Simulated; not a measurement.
Two isomers of C2H10BNSi: A = `CCBN[SiH3]`, B = `BCN[SiH2]C`.

Calculated with an electronic-structure code (gas phase, PBE0-D4/def2-TZVP geometries, no zero-point term in ΔE). CBS: MP2 limit from def2 TZ/QZ plus the TZ coupled-cluster correction, frozen cores. Functionals use def2-TZVPP. B3LYP here is the variant with VWN-RPA as its local correlation; programs differ in this. One conformer a species, not always the lowest.

Q: Which isomer does CCSD(T)/CBS put lower? Give the gap. (An estimate is asked.)

A: Computed: A, by 40.5 kcal/mol.

Q: Give E(B) − E(A) in kcal/mol with B3LYP, PBE-D4, B3LYP-D4, HF/def2-TZVPP, B2PLYP, PBE0-D4, CCSD/def2-TZVPP. (An estimate is asked.)

A: the program gave: B3LYP 40.2, PBE-D4 39.2, B3LYP-D4 39.6, HF/def2-TZVPP 40.2, B2PLYP 40.7, PBE0-D4 39.5, CCSD/def2-TZVPP 40.9. None reverses the order clearly.

Largest T1 diagnostic: 0.011.

In def2-TZVPP, CCSD(T) changes the Hartree–Fock value by +1.0 kcal/mol (the triples alone add +0.2 kcal/mol) and MP2 changes it by +1.2 kcal/mol.

Wall times of runs on species here (15 atoms): PBE-D4/def2-TZVPP single point (2 runs), 2.6 to 3.8 s each; CCSD(T)/def2-TZVPP single point (2 runs), 6.5 to 18 min each. They ran on 4 threads of Arm Neoverse V1 or Intel Xeon at 2.6 GHz. The hosts were shared with other jobs. The program was a development build.
